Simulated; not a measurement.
A set of 12 reactions (group exchange), with CCSD(T)/CBS values in kJ/mol:

| reaction | ΔE |
| --- | --- |
| `BOCC(F)(F)F` + `C[SiH3]` → `BOC[SiH2]C` + `FC(F)F` | -5.1 |
| `NC[SiH2][SiH3]` + `SC[NH][GeH3]` → `[SiH3][SiH2][NH][GeH3]` + `NCCS` | -105.4 |
| `F[SiH2]C[SiH2]F` + `Cl[C@H]1O[C@@H]1Cl` → `F[SiH2]C[SiH2]Cl` + `F[C@H]1O[C@@H]1Cl` | 41.3 |
| `C/C([SiH3])=C\O` + `CB(F)BCl` → `CB([SiH3])BCl` + `C/C(F)=C\O` | 237.5 |
| `[GaH2][Te][GeH3]` + `BC[SiH2]F` → `B[CH]([GaH2])[SiH2]F` + `[GeH3][TeH]` | 94.1 |
| `[NH2][GaH][NH][SnH3]` + `FC[SiH3]` → `FC[SiH2][SnH3]` + `[NH2][GaH][NH2]` | -20.6 |
| `O[SiH](F)N[SiH2]F` + CH₃NH₂ → `NC[SiH](O)F` + `N[SiH2]F` | 82.2 |
| `O=C[SiH]([SiH3])S` + `N=C([SiH3])S` → `O=C[SiH]([SiH3])[SiH3]` + `N=C(S)S` | 82.5 |
| `O[SiH2][InH][F]` + `CCCI` → `[F][InH][CH2]I` + `CC[SiH2]O` | 12.9 |
| `[F][Al]([O][SiH3])[O][SiH3]` + `F/C=[CH]/[AlH2]` → `F/C=[C](/[AlH2])[SiH3]` + `[OH][Al]([F])[O][SiH3]` | 96.5 |
| `O=C[SiH]([SiH3])S` + `CC(C)=O` → `CC(=O)CC=O` + `[SiH3][SiH2]S` | 4.0 |
| `OC(F)(F)BF` + `[SiH3]Cl` → `FB[SiH2]Cl` + `OC(F)F` | 10.0 |

Computed with an electronic-structure code on PBE0-D4/def2-TZVP structures; ΔE is electronic, products minus reactants. CCSD(T)/CBS is the MP2 limit (def2-TZVPP, def2-QZVPP) plus CCSD(T) − MP2 in def2-TZVPP, frozen cores. This one scheme is used for every species. Double bonds are as drawn, so ΔE can hold a change between cis and trans. Functionals use def2-TZVPP. B3LYP here is the variant with VWN-RPA as its local correlation; programs differ in this. def2 core potentials past Kr. For Ga, Ge, I, In, Sn, Te outer-core shells are correlated without core-valence functions, which leaves a few kJ/mol of doubt a bond. Scalar relativity is left out up to krypton. One conformer a species, not always the lowest.

Give the mean, mean absolute and largest difference (level minus CCSD(T)/CBS, kJ/mol) for: r2SCAN-D4, B3LYP-D4, ωB97X-V, ωB97M-V, r2SCAN, PBE0, B3LYP, MP2/def2-TZVPP, SCS-MP2/def2-TZVPP, CCSD/def2-TZVPP, HF/def2-QZVPP, MP2/def2-QZVPP, SCS-MP2/def2-QZVPP, MP2/CBS(def2). (An estimate is asked.)

The program gave:
| level | mean | mean absolute | largest |
| --- | --- | --- | --- |
| r2SCAN-D4 | -1.6 | 5.9 | -14.9 |
| B3LYP-D4 | -0.2 | 5.1 | 13.1 |
| ωB97X-V | -1.9 | 4.5 | -10.3 |
| ωB97M-V | -0.9 | 3.5 | -8.2 |
| r2SCAN | -1.5 | 5.9 | -14.9 |
| PBE0 | -4.3 | 9.1 | -18.4 |
| B3LYP | 0.1 | 5.8 | 11.6 |
| MP2/def2-TZVPP | 1.1 | 3.5 | 14.1 |
| SCS-MP2/def2-TZVPP | 1.7 | 3.9 | 10.2 |
| CCSD/def2-TZVPP | -0.4 | 2.4 | -6.1 |
| HF/def2-QZVPP | 4.6 | 11.9 | 34.1 |
| MP2/def2-QZVPP | 1.7 | 4.0 | 15.0 |
| SCS-MP2/def2-QZVPP | 2.3 | 4.5 | 11.3 |
| MP2/CBS(def2) | 1.9 | 4.1 | 15.1 |

The largest T1 diagnostic in the set is 0.016, for `O=C[SiH]([SiH3])[SiH3]` (customary mark 0.02).

CCSD(T)/CBS is a level of theory with its own doubt, and the functionals carry their triple-zeta basis error, so these figures describe this set and don't rank the functionals.

Wall-clock times of runs on species here (5 to 14 atoms): PBE0-D4/def2-TZVPP single point (47 runs), 0.65 to 5.5 s each on 2 to 4 threads, plus one NVIDIA H100 GPU for one of the runs; r2SCAN-D4/def2-TZVPP single point (47 runs), 1.4 to 8.5 s each on 2 to 4 threads, plus one NVIDIA H100 GPU for one of the runs; B97M-V/def2-TZVPP single point (40 runs), 2.5 to 17 s each on 2 to 4 threads, plus one NVIDIA H100 GPU for one of the runs; MP2/def2-QZVPP single point (43 runs), 3.3 to 37 s each on 2 to 4 threads, plus one NVIDIA H100 GPU for one of the runs; PBE0-D4/def2-TZVP relaxation (47 runs), 2.9 s to 5.4 min each on 2 to 4 threads, plus one NVIDIA H100 GPU for one of the runs; PBE0-D4/def2-TZVP vibrational analysis (39 runs), 11 s to 5 min each on 2 to 4 threads. They ran on various AMD EPYC, Arm Neoverse and Intel Xeon processors (where recorded). Some hosts and some GPUs were shared, and the program was a development build.
